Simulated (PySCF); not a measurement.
Bonds (- single, = double, # triple, : aromatic): C1#C2 1.216 Å, C2-Ge3 1.904 Å, Ge3-Si4 2.383 Å. C1 carries H5; Ge3 carries H6, H7; Si4 carries H8, H9, H10.

Geometry: PBE0-D3(BJ)/def2-SVP; GIAO absolute shieldings from PySCF 2.14.0 with density-fitted response routines, gas phase, non-relativistic, averaged over equivalent atoms.

At PBE0/pcSseg-1 (129 basis functions, 7.2 s wall time on 1 thread of an x86-64 server CPU, shared host):
```
    atoms  σ (ppm)
       C1     79.4
       C2    101.6
      Ge3   1616.2
      Si4    450.1
    H6/H7    26.98
H8/H9/H10    27.55
       H5    29.09
```

**Question.** Estimate the result of repeating the calculation with KT3/pcSseg-2.

**Answer.** 
```csv
atoms,σ at KT3/pcSseg-2,change
C1,88.2,+8.8
C2,106.3,+4.7
Ge3,1608.3,-7.9
Si4,453.9,+3.8
H6/H7,27.07,+0.09
H8/H9/H10,27.73,+0.18
H5,29.11,+0.02
```

The largest change is at C1 (terminal alkyne carbon). Cost: 262 basis functions, 28 s wall time on 1 thread of an x86-64 server CPU, shared host.

Relativistic effects, spin–orbit coupling among them, are left out; they matter for Ge and for the light atoms bonded to it.
